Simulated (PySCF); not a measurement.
Constitutional and geometric isomers with formula CH6B2O. All species are isolated molecules in the gas phase. One relaxed conformer stands for each flexible species; it need not be the lowest. Strings in code marks are SMILES.

Level of theory: PySCF 2.14.0 with M06-2X/def2-TZVP // B3LYP-D3(BJ)/def2-TZVP. All candidates: neutral, multiplicity 1. Excitations are Tamm–Dancoff values on a coarser integration grid. The basis has no diffuse functions, so Rydberg states are missing or too high.

* **S1 excitation (TDA)**: 4.37 eV
* **LUMO**: -0.71 eV
* **T1 excitation (TDA)**: 3.74 eV

Task: Identify which member has these values.
A) `BB(C)O`
B) `BBOC`
C) `BCOB`
D) `BCBO`

Result: A, `BB(C)O`. The others give `BCBO`: 5.72 eV, -0.63 eV, 5.19 eV; `BCOB`: 5.64 eV, -0.76 eV, 5.22 eV; `BBOC`: 4.25 eV, -0.95 eV, 3.57 eV
